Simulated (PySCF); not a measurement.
States of one metal complex from SC-NEVPT2 in the d shell, PySCF, above the ground state:

```csv
2S+1,degeneracy,energy / cm⁻¹,f (electric dipole)
4,1,0,–
4,3,2800,0
4,3,4932,3.6e-05
4,3,18127,4.4e-04
2,2,18364,–
2,3,18658,–
2,1,19120,–
2,3,20264,–
2,3,22895,–
2,3,24068,–
2,2,25240,–
2,3,25738,–
```

Q: Which of these complexes, all computed at model or optimised geometries, gave the data?
A. [V(H2O)3]2+ (d3, trigonal planar)
B. [Mn(OH)6]2- (d3, octahedral)
C. [CoBr4]2- (d7, tetrahedral)
D. [Cr(NCH)4]3+ (d3, tetrahedral)

A: C. [CoBr4]2- (d7, tetrahedral) has 4A2, then 4T2 at 2800, 4T1 at 4932 cm⁻¹ (NEVPT2). The others: [Cr(NCH)4]3+ (d3, tetrahedral) has 4T1, then 2E at 6933, 4T2 at 8818 cm⁻¹ (NEVPT2); [Mn(OH)6]2- (d3, octahedral) has 4Ag (from 4A2g), then 2Eg at 18868, 2Eg (from 2T1g) at 19717 cm⁻¹ (NEVPT2); [V(H2O)3]2+ (d3, trigonal planar) has 4A1'', then 4A2'' at 143, 4A2' at 682 cm⁻¹ (NEVPT2).

On [CoBr4]2-: NEVPT2 lifts 4T1 from 3234 to 4932 cm⁻¹; on the d shell alone such lifts tend to overshoot.

Timing: 4 timed runs behind this (inputs of 5 to 13 atoms) needed 11 to 30 s of wall time each, on one thread of various AMD EPYC, Arm Neoverse and Intel Xeon processors. The hosts were shared with other jobs.
